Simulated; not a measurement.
Reactions of `[SiH3]C=C[SiH2]Cl`.

Program: an electronic-structure code. Geometries: PBE0-D4/def2-TZVP. ΔE: electronic, gas phase. CCSD(T)/CBS adds triple-zeta CCSD(T) − MP2 to the extrapolated MP2 energy (def2 sets, frozen cores). This one scheme is used for every species, atoms too. Double bonds are as drawn, so ΔE can hold a change between cis and trans. Functionals use def2-TZVPP. No spin–orbit coupling; open shells (•) take unrestricted orbitals. Spin–orbit coupling would lower the free atoms: a little for C, Cl, Si. One conformer a species, not always the lowest.

| reaction | CCSD(T)/CBS(def2) (eV) |
| --- | --- |
| `[SiH3]/C=C\[SiH2]Cl` → `ClC1C[SiH2][SiH2]1` | 1.19 |
| `[SiH3]/C=C\[SiH2]Cl` → 2 C• + Cl• + 7 H• + 2 Si• | 43.31 |
| `[SiH3]/C=C\[SiH2]Cl` + `CCSS` → `CCSS[SiH3]` + `C=C[SiH2]Cl` | -0.73 |
| `[SiH3]/C=C\[SiH2]Cl` + H₂ → `[SiH3]/C=C/[SiH3]` + HCl | 0.73 |
| `[SiH3]/C=C\[SiH2]Cl` → `C=C[SiH3]` + `[SiH]Cl` | 1.98 |
| `[SiH3]/C=C\[SiH2]Cl` + `F[SiH](F)S` → `F[SiH](F)S[SiH2]Cl` + `C=C[SiH3]` | -0.73 |
| `[SiH3]/C=C\[SiH2]Cl` + `N=C(O)F` → `O/C(F)=N/[SiH3]` + `C=C[SiH2]Cl` | ? |
| `[SiH3]/C=C\[SiH2]Cl` → `C=C[SiH2]Cl` + `[SiH2]` | ? |
| `[SiH3]/C=C\[SiH2]Cl` + H₂ → `C=C[SiH2]Cl` + SiH₄ | -0.33 |
| `[SiH3]/C=C\[SiH2]Cl` + HCl → `Cl[SiH2]Cl` + `C=C[SiH3]` | ? |

Q: Fill in the missing values. (Estimate.)

A: the program gave: `[SiH3]/C=C\[SiH2]Cl` + `N=C(O)F` → `O/C(F)=N/[SiH3]` + `C=C[SiH2]Cl`: -0.63 eV; `[SiH3]/C=C\[SiH2]Cl` → `C=C[SiH2]Cl` + `[SiH2]`: +2.32 eV; `[SiH3]/C=C\[SiH2]Cl` + HCl → `Cl[SiH2]Cl` + `C=C[SiH3]`: -1.05 eV.

Largest T1 diagnostic: 0.014, for `[SiH2]`.

Wall-clock times of runs on species here (2 to 13 atoms): PBE0-D4/def2-TZVPP single point (17 runs), 0.05 to 12 s each on 2 to 4 threads; PBE0-D4/def2-TZVP vibrational analysis (16 runs), 0.15 s to 9.5 min each on 2 to 4 threads, plus one NVIDIA H100 GPU for one of the runs. They ran on various AMD EPYC, Arm Neoverse and Intel Xeon processors (where recorded). Some hosts and some GPUs were shared, and the program was a development build.
